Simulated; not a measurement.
These are the eigenvalues of the occupied orbitals of an atom or ion with whole-number occupations (hartree). All-electron calculation, Dirac Kohn-Sham, PBE, spin-unpolarised, spherical densities, finite nucleus; Fermi nuclear charge, rms radius of each element as measured or else 0.836 A^(1/3) + 0.57 fm. Program: a radial shooting solver on a logarithmic mesh with Libxc functionals.

orbital  eigenvalue
1s1/2     -3418.966
2s1/2     -616.5380
2p1/2     -592.9412
2p3/2     -502.6813
3s1/2     -149.6105
3p1/2     -138.8636
3p3/2     -118.5852
3d3/2     -100.9200
3d5/2     -96.63726
4s1/2     -34.78561
4p1/2     -30.07731
4p3/2     -25.04673
4d3/2     -17.37442
4d5/2     -16.43558
4f5/2      -6.45831
5s1/2      -6.28630
4f7/2      -6.23864
5p1/2      -4.62735
5p3/2      -3.63079
5d3/2      -1.28983
5d5/2      -1.16343
6s1/2      -0.61678
6p1/2      -0.27220
6p3/2      -0.18331

Which element is it, and in what charge state? The configuration may be excited. Open shells, if any, are shared by 2j + 1.

Answer. Z = 84, polonium, charge 0: Po in [Hg] 6p4. The list shows which subshells hold electrons but not how many an open one holds; the 1s level, -3419 hartree, gives Z - s = 82.7 by -(Z - s)^2/2, which with screening and relativity narrows Z to a few neighbours, and the depths of the outer levels then fix element, charge and occupations together.

Timing: the run behind this took 0.19 s of wall time on one thread (processor not recorded).
